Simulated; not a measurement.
Fl, 114 electrons, occupied as [Rn] 5f14 6d10 7s2 7p2 (a chosen configuration; the ground configuration is not known). All-electron calculation, non-relativistic Kohn-Sham, LDA (Slater exchange, Perdew-Wang correlation), spin-unpolarised, spherical densities, point nucleus; relativity is left out, which matters for an element this heavy. Program: a radial shooting solver on a logarithmic mesh with Libxc functionals.

Radial electron density D(r) = 4 pi r^2 rho(r):

r (bohr),D(r) (e/bohr)
0.001168,14.14
0.001609,24.25
0.002233,40.55
0.003076,63.52
0.00427,93.49
0.005927,124.5
0.008162,145.4
0.01133,148.3
0.0156,140.9
0.02166,152.2
0.02983,194.1
0.04141,220.8
0.05749,200.5
0.07917,208.1
0.1099,222.0
0.1513,173.0
0.2101,180.3
0.2893,130.2
0.4016,73.62
0.5575,79.40
0.7678,39.98
1.066,24.15
1.468,14.12
2.038,5.095
2.806,2.158
3.895,0.9292
5.407,0.2465
7.447,0.03377
10.34,0.001738

D(r) has 5 maxima, at r = 0.0100, 0.0411, 0.101, 0.219, 0.507 bohr, and minima at 0.0165, 0.0648, 0.168, 0.395 bohr, inside which lie 1.87, 11.35, 31.97, 61.97 electrons.

Timing: the run behind this took 0.16 s on one thread of Arm Neoverse V2. The host was shared with other jobs.
